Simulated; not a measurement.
Relaxation of GeC₅ with RKS PBE-D4/def2-SVP.

```sh
$ dft run in.yaml --threads 4 --pin off --events-out ev --progress --plain --max-ram 4787MiB
```

```yaml
crystal:
  periodic: [false, false, false]
  atoms:
    - {symbol: Ge, position_ang: [0.530410, -1.645630, 0.036630]}
    - {symbol: C, position_ang: [-1.346100, -0.951380, 0.060990]}
    - {symbol: C, position_ang: [-1.313110, 0.313930, -0.072490]}
    - {symbol: C, position_ang: [0.878230, 1.017390, -0.135390]}
    - {symbol: C, position_ang: [1.649990, 0.011680, -0.022580]}
    - {symbol: C, position_ang: [-0.399430, 1.254010, 0.132840]}
basis:
  gaussian: {orbitals: def2-SVP}
hamiltonian: {xc: pbe, dispersion: d4}
scf: {lower_state_search: "off"}
output: {orbitals: {seedname: orbitals}}
relax: {f_tol: 0.02, max_steps: 100}
```

Run time 16 s (4 threads of Arm Neoverse V1 on a shared host).

Positions (Å) and forces (eV/Å) at steps 1, 2, 3, 4, 5, 6, 7, 8, 9, 10, 11, 12, 13, 14, 15, 16, 17, 18, 19, 21 of 21:

```xyz
6
step=1 energy=-61668.2319 eV
Ge    0.530   -1.646    0.037    0.440   -1.369   -0.042
C    -1.346   -0.951    0.061   -0.751   -1.079    0.359
C    -1.313    0.314   -0.072   -1.149    0.728   -0.696
C     0.878    1.017   -0.135    0.478    1.257   -0.738
C     1.650    0.012   -0.023    1.255   -0.439    0.297
C    -0.399    1.254    0.133   -0.274    0.903    0.820
6
step=2 energy=-61668.3808 eV
Ge    0.546   -1.697    0.023    0.177   -0.554   -0.091
C    -1.363   -0.954    0.080   -0.163    0.078    0.203
C    -1.330    0.325   -0.088   -0.457   -0.124   -0.375
C     0.885    1.036   -0.150    0.429    0.160   -0.405
C     1.666    0.019   -0.006    0.098    0.157    0.198
C    -0.405    1.272    0.141   -0.083    0.283    0.469
6
step=3 energy=-61668.4293 eV
Ge    0.564   -1.759   -0.056   -0.019    0.064    0.046
C    -1.357   -0.940    0.156    0.351    0.638   -0.121
C    -1.337    0.331   -0.114   -0.007   -0.628   -0.034
C     0.886    1.044   -0.176    0.370   -0.505   -0.046
C     1.657    0.028    0.071   -0.664    0.311   -0.092
C    -0.414    1.296    0.119   -0.032    0.121    0.248
6
step=4 energy=-61668.4317 eV
Ge    0.588   -1.831   -0.039   -0.228    0.703   -0.073
C    -1.324   -0.919    0.140    0.448    0.140    0.056
C    -1.324    0.346   -0.122   -0.123   -0.343   -0.032
C     0.866    1.049   -0.183    0.298   -0.206   -0.043
C     1.617    0.026    0.057   -0.443   -0.147    0.081
C    -0.423    1.329    0.146    0.049   -0.147    0.011
6
step=5 energy=-61668.4638 eV
Ge    0.577   -1.800   -0.071   -0.091    0.284   -0.007
C    -1.312   -0.920    0.170    0.308    0.122    0.015
C    -1.323    0.336   -0.123   -0.081   -0.199   -0.073
C     0.871    1.040   -0.185    0.178   -0.115   -0.082
C     1.609    0.019    0.087   -0.320   -0.081    0.035
C    -0.423    1.326    0.122    0.007   -0.011    0.112
6
step=6 energy=-61668.4835 eV
Ge    0.575   -1.797   -0.113   -0.029    0.092    0.020
C    -1.272   -0.911    0.209    0.148    0.107   -0.017
C    -1.315    0.331   -0.132   -0.050   -0.111   -0.035
C     0.867    1.032   -0.193    0.103   -0.060   -0.040
C     1.574    0.004    0.128   -0.183   -0.002   -0.007
C    -0.429    1.341    0.101    0.010   -0.025    0.080
6
step=7 energy=-61668.4330 eV rejected
Ge    0.574   -1.794   -0.112    0.004   -0.010    0.066
C    -1.251   -0.882    0.224    0.204   -0.826   -0.007
C    -1.315    0.327   -0.181   -0.181    0.722    0.305
C     0.867    1.029   -0.242   -0.254    0.687    0.309
C     1.540    0.015    0.145    0.310   -0.779   -0.011
C    -0.415    1.304    0.165   -0.083    0.207   -0.663
6
step=8 energy=-61668.4891 eV
Ge    0.575   -1.799   -0.128    0.005   -0.014    0.017
C    -1.241   -0.901    0.224    0.032    0.027   -0.029
C    -1.313    0.330   -0.143   -0.053    0.026    0.050
C     0.866    1.031   -0.204    0.031    0.053    0.047
C     1.544   -0.006    0.146   -0.044    0.004   -0.027
C    -0.429    1.344    0.104    0.029   -0.096   -0.058
6
step=9 energy=-61668.4905 eV
Ge    0.575   -1.800   -0.124    0.013   -0.040    0.014
C    -1.238   -0.899    0.220    0.033   -0.077    0.010
C    -1.317    0.332   -0.141   -0.077    0.126    0.000
C     0.868    1.034   -0.202   -0.011    0.149   -0.002
C     1.540   -0.006    0.142    0.019   -0.083    0.011
C    -0.428    1.340    0.105    0.023   -0.074   -0.032
6
step=10 energy=-61668.5023 eV
Ge    0.582   -1.819   -0.093    0.039   -0.119    0.003
C    -1.215   -0.886    0.192    0.057   -0.341    0.099
C    -1.345    0.345   -0.136   -0.159    0.426   -0.085
C     0.883    1.062   -0.199   -0.127    0.443   -0.086
C     1.511   -0.010    0.116    0.159   -0.314    0.096
C    -0.417    1.308    0.119    0.031   -0.095   -0.026
6
step=11 energy=-61668.5291 eV
Ge    0.592   -1.847   -0.054    0.044   -0.133   -0.019
C    -1.182   -0.869    0.156    0.108   -0.345    0.087
C    -1.385    0.366   -0.128   -0.114    0.522    0.027
C     0.904    1.102   -0.194   -0.217    0.502    0.032
C     1.472   -0.015    0.082    0.121   -0.354    0.086
C    -0.402    1.263    0.137    0.057   -0.192   -0.213
6
step=12 energy=-61668.5683 eV
Ge    0.606   -1.887   -0.012    0.015   -0.040   -0.056
C    -1.131   -0.844    0.115    0.090    0.068   -0.023
C    -1.434    0.394   -0.112    0.196    0.148    0.325
C     0.929    1.156   -0.180   -0.232    0.007    0.342
C     1.414   -0.025    0.044   -0.117    0.000   -0.021
C    -0.383    1.206    0.144    0.047   -0.183   -0.567
6
step=13 energy=-61668.4778 eV rejected
Ge    0.641   -1.997    0.028   -0.287    0.909   -0.033
C    -0.991   -0.781    0.063   -0.438    1.384   -0.241
C    -1.522    0.455   -0.054    1.812   -1.554    0.634
C     0.969    1.259   -0.123   -0.557   -2.387    0.696
C     1.260   -0.056   -0.003   -0.474    1.438   -0.230
C    -0.357    1.121    0.089   -0.055    0.210   -0.826
6
step=14 energy=-61668.6244 eV
Ge    0.610   -1.903   -0.031    0.007   -0.002    0.100
C    -1.103   -0.831    0.120    0.194    0.000   -0.127
C    -1.459    0.404   -0.069    0.148    0.201    0.161
C     0.945    1.179   -0.137   -0.228    0.064    0.172
C     1.385   -0.031    0.049   -0.170   -0.106   -0.117
C    -0.378    1.181    0.069    0.048   -0.157   -0.190
6
step=15 energy=-61668.6747 eV
Ge    0.627   -1.951    0.004   -0.095    0.301    0.046
C    -1.030   -0.801    0.066   -0.018    0.531   -0.106
C    -1.479    0.437   -0.008   -0.227   -0.907    0.143
C     0.945    1.217   -0.077    0.727   -0.574    0.118
C     1.305   -0.049    0.001   -0.287    0.409   -0.102
C    -0.368    1.147    0.014   -0.100    0.242   -0.099
6
step=16 energy=-61668.6877 eV
Ge    0.628   -1.952    0.026   -0.068    0.212   -0.016
C    -1.004   -0.784    0.040    0.101   -0.116   -0.002
C    -1.498    0.429    0.013    0.574    0.188    0.042
C     0.966    1.223   -0.056   -0.592   -0.255    0.068
C     1.273   -0.053   -0.026   -0.037   -0.079    0.010
C    -0.366    1.137    0.002    0.021    0.050   -0.101
6
step=17 energy=-61668.6888 eV
Ge    0.631   -1.961    0.022   -0.067    0.197    0.002
C    -0.977   -0.786    0.041   -0.097    0.168   -0.006
C    -1.474    0.428    0.018   -0.052   -0.074    0.019
C     0.948    1.207   -0.051    0.113   -0.010    0.020
C     1.251   -0.069   -0.021   -0.003    0.174   -0.016
C    -0.380    1.182   -0.009    0.107   -0.454   -0.019
6
step=18 energy=-61668.6998 eV
Ge    0.625   -1.943    0.023    0.023   -0.075    0.001
C    -0.992   -0.787    0.040   -0.050    0.070   -0.005
C    -1.482    0.428    0.019   -0.013   -0.063    0.019
C     0.954    1.212   -0.050    0.049   -0.034    0.018
C     1.264   -0.061   -0.024    0.006    0.076   -0.007
C    -0.370    1.151   -0.009   -0.015    0.027   -0.027
6
step=19 energy=-61668.7001 eV
Ge    0.626   -1.947    0.024   -0.004    0.013    0.002
C    -0.992   -0.785    0.040   -0.002   -0.030   -0.004
C    -1.482    0.428    0.021   -0.012    0.008    0.013
C     0.954    1.212   -0.048    0.003    0.008    0.012
C     1.264   -0.060   -0.024    0.019   -0.018   -0.004
C    -0.370    1.151   -0.011   -0.004    0.020   -0.018
6
step=21 energy=-61668.7003 eV
Ge    0.626   -1.945    0.025    0.000    0.000   -0.001
C    -0.996   -0.787    0.037   -0.001    0.002    0.001
C    -1.482    0.428    0.024    0.000   -0.002    0.001
C     0.954    1.212   -0.045    0.001   -0.002    0.001
C     1.269   -0.059   -0.027    0.000    0.001    0.001
C    -0.371    1.152   -0.014   -0.001    0.000   -0.002
```

The restricted singlet is unstable towards broken spin symmetry in Hartree–Fock (as tested in another run); at PBE-D4/def2-SVP this wasn't settled. Another isomer (singlet) lies 0.63 eV lower at PBE0-D4/def2-TZVP; other spin states weren't run for this one.
